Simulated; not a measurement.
CH3N2Si, SMILES `N#C[N+][SiH3]` (charge 1, multiplicity 3).

Cartesian coordinates (Å):
SMILES: [SiH3][N+]C#N
```xyz
7

N      2.9266    -0.8128     0.9645
C      1.7417    -0.4835     0.7257
N      0.6162    -0.1707     0.4989
Si    -1.1225     0.3117     0.1499
H     -0.9202     1.5055    -0.6835
H     -1.6141    -0.8911    -0.5373
H     -1.6278     0.5410     1.5110
```
Charge +1, spin multiplicity 3.

Give the natural occupations of the active orbitals, the CASSCF energy and the corrected energy for frozen-core SC-NEVPT2@CASSCF(6e,6o)/cc-pVTZ // B3LYP-D3(BJ)/def2-TZVP.


* **natural occupations**: 1.92, 1.92, 1.01, 1.01, 0.07, 0.07
* **CASSCF energy**: -437.2473 Ha
* **corrected energy**: -437.7456 Ha
